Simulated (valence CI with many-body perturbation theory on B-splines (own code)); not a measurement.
The numbers below are computed, except where a source is named.
**Hyperfine factors and g values of Lr³⁹⁺**

Level of theory: configuration interaction combined with many-body perturbation theory (CI+MBPT): four valence electrons over a frozen Dirac-Fock core [Kr] 4d10 4f14, a basis of 11 s, 11 p, 10 d, 8 f, 5 g, 2 h functions for each j, with the one-electron correlation potential Σ1 (screened to all orders), the two-electron term Σ2, the three-electron term Σ3, Breit, model QED; selected single and double excitations, second order for the rest, scaled by the run's own slope (own B-spline code, finite nucleus).

No measured spectrum was set against this ion. As an estimate, large intervals hold to a few tenths of a per cent, small ones and those within an open d or f shell to about a per cent. The list stops below the first excitations out of the core.

A/g_I is the dipole constant over the nuclear g factor μ/I (μ in nuclear magnetons, uniformly magnetised nucleus), B/Q the quadrupole constant per barn. Both hold the static response of the core; the bare values leave it out. Large factors of s and p1/2 electrons are usually good to 5 to 10 %; those of open d and f shells near neutrality can be off by tens of per cent, and small factors of p3/2, d and f electrons come from cancelling terms and can be off by a factor of two or in sign, in half-filled shells by more. B is blank for J = 1/2, where it vanishes, and for nearly pure S terms. Energies count from the lowest level. Levels with J = 0 are left out.

Levels are named by their leading jj configuration (3d3/2^4 stands for four electrons in 3d with j = 3/2), which in mixed levels can hold well under half, so a name can repeat and another be missing.

| Level | E (eV) | g | A/g_I (MHz) | A/g_I bare | B/Q (MHz/b) | B/Q bare |
| --- | --- | --- | --- | --- | --- | --- |
| (5s^2 5p1/2 5p3/2) J=1 | 148.45 | 1.498 | -220000 | -215000 | 64600 | 61700 |
| (5s^2 5p1/2 5p3/2) J=2 | 151.58 | 1.170 | 327000 | 314000 | 119000 | 114000 |
| (5s 5p1/2^2 5p3/2) J=2 | 239.33 | 1.528 | 802000 | 770000 | 122000 | 116000 |
| (5s 5p1/2^2 5p3/2) J=1 | 249.78 | 1.117 | -685000 | -663000 | 76900 | 73500 |

Time and hardware: the run behind this took 2.7 min of wall time on one thread of Intel Xeon Platinum 8259CL (Skylake/Cascade Lake). The host was shared, so the time is rough.
